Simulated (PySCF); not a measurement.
**r2SCAN on Ra⁶³⁺ (radium, charge +63)**

Configuration: [Ar] 3d7, high-spin 4F determinant. All numbers are calculated (PySCF 2.14, no relativity, point nucleus, in an uncontracted even-tempered set (16 s from 18 bohr⁻², ratio 2.5; 10 p from 23 bohr⁻², ratio 2.5; 7 d from 23 bohr⁻², ratio 2.5; 4 f from 91 bohr⁻², ratio 2.7; 3 g from 140 bohr⁻², ratio 2.7)).

| Property | Result |
| --- | --- |
| Total energy | -19354.01 hartree |
| One-electron energy | -21790.44 hartree |
| Hartree (Coulomb) energy | 2683.50 hartree |
| Exchange-correlation energy | -247.07 hartree |
| Kinetic energy | 19356.85451 hartree |
| ⟨S²⟩ | 3.7501 |
| ⟨L²⟩ | 12.000 |
| Sum of ⟨r⟩ | 2.860 bohr |
| Sum of ⟨r²⟩ | 0.4553 bohr² |
| Density at the nucleus (Gaussians lack the cusp) | 483000 bohr⁻³ |
| Spin density at the nucleus | -8.33 bohr⁻³ |

| shell | electrons | mean orbital energy (hartree) | spread (hartree) | rms radius, mean of both spins (bohr) |
| --- | --- | --- | --- | --- |
| 1s α | 1 | -3523.29382 | 0 | 0.0199 |
| 1s β | 1 | -3523.28968 | 0 | 0.0199 |
| 2s α | 1 | -730.33582 | 0 | 0.0776 |
| 2s β | 1 | -729.24848 | 0 | 0.0776 |
| 2p α | 3 | -711.29568 | 0 | 0.0665 |
| 2p β | 3 | -710.53161 | 0.00070 | 0.0665 |
| 3s α | 1 | -280.86362 | 0 | 0.185 |
| 3s β | 1 | -280.04147 | 0 | 0.185 |
| 3p α | 3 | -272.45334 | 0 | 0.176 |
| 3p β | 3 | -271.52078 | 0.00027 | 0.176 |
| 3d α | 5 | -257.80285 | 0.36838 | 0.152 |
| 3d β | 2 | -257.06910 | 0.00118 | 0.152 |

A non-relativistic calculation at this Z misses sizeable relativistic shifts. Spin-orbit coupling is strong in this species (close to jj coupling), so the high-spin LS determinant is a model state, not a physical level.
